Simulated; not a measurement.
Reactions of `FB(F)C[SiH3]`.

Computed with an electronic-structure code on PBE0-D4/def2-TZVP structures; ΔE is electronic, products minus reactants. CBS: MP2 limit from def2 TZ/QZ plus the TZ coupled-cluster correction, frozen cores. This one scheme is used for every species. Functionals use def2-TZVPP. For Se outer-core shells are correlated without core-valence functions, which leaves a few kJ/mol of doubt a bond. Scalar relativity is left out up to krypton. Each species was taken in one conformer, which may not be the lowest.

| reaction | r2SCAN-D4 (kJ/mol) | PBE-D4 (kJ/mol) |
| --- | --- | --- |
| `FB(F)C[SiH3]` + `N[CH2][ZnH]` → `N[CH]([SiH3])[ZnH]` + `CB(F)F` | 6 | 4 |
| `FB(F)C[SiH3]` + SiH₄ → `FB(F)[SiH3]` + `C[SiH3]` | 43 | 35 |
| `FB(F)C[SiH3]` + `CC(=O)O` → `CC(=O)OB(F)F` + `C[SiH3]` | -67 | -59 |
| `FB(F)C[SiH3]` + NH₃ → `NB(F)F` + `C[SiH3]` | -95 | -90 |
| `FB(F)C[SiH3]` + H–F → `FB(F)F` + `C[SiH3]` | -123 | -112 |
| `FB(F)C[SiH3]` + `[NH2][AlH][SiH3]` → `[NH2][Al]([SiH3])[CH2][SiH3]` + `FBF` | 6 | 4 |
| `FB(F)C[SiH3]` + `C[SeH]` → `C[Se][SiH3]` + `CB(F)F` | -57 | -58 |
| `FB(F)C[SiH3]` + `[OH][Zn][O][SiH3]` → `[SiH3][O][Zn][O][SiH3]` + `CB(F)F` | -98 | -84 |
| `FB(F)C[SiH3]` + `C[SiH3]` → `C[SiH2]CB(F)F` + SiH₄ | -5 | -5 |
| `FB(F)C[SiH3]` + `[BH2][AlH2]` → `[BH2][AlH][CH2][SiH3]` + `FBF` | 8 | 6 |

Q: Give the CCSD(T)/CBS values in the same order. (Estimate.)

A: the program gave: 10, 43, -67, -91, -115, 2, -57, -102, -5, 3 kJ/mol.

Largest T1 diagnostic: 0.016, for `[OH][Zn][O][SiH3]`.

Wall-clock times of runs on species here (2 to 15 atoms): PBE-D4/def2-TZVPP single point (23 runs), 0.2 to 7.5 s each on 2 to 4 threads, plus one NVIDIA H100 GPU for 3 of the runs; PBE0-D4/def2-TZVP vibrational analysis (19 runs), 1.2 s to 4 min each on 2 to 4 threads, plus one NVIDIA H100 GPU for one of the runs. They ran on various AMD EPYC, Arm Neoverse and Intel Xeon processors (where recorded). Some hosts and some GPUs were shared, so the times are rough. The program was a development build.
